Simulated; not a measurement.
Q: Charge is removed step by step from the 6s1/2 level of the polonium ion Po+, starting from [Hg] 6p3. Code: a radial shooting solver on a logarithmic mesh with Libxc functionals. Model: Dirac Kohn-Sham, PBE, spin-unpolarised, spherical densities, finite nucleus; open shells fill j = l - 1/2 first; Fermi nuclear charge, rms radius 5.5628 fm. At the starting occupation the eigenvalue is -24.320 eV. Estimate the energy to remove one whole electron from this level, the eigenvalue at the end, and how far E(n) bends from a straight line.

A: Delta-SCF 29.282 eV; final eigenvalue -34.367 eV; the deviation from the straight line is -1.256 eV at 0.5 electron removed, the largest on the grid computed. Slater's transition state (half an electron removed) gives 29.252 eV. Integrating minus the eigenvalue over the occupation (Janak's theorem) gives 29.282 eV. The mean slope of the eigenvalue, de/dn, is 10.0 eV per electron.

Run times: 5 timed runs behind this needed 0.22 to 0.23 s of wall time each (median 0.23 s), on one thread of Arm Neoverse N1. The hosts were shared, so the times are rough.
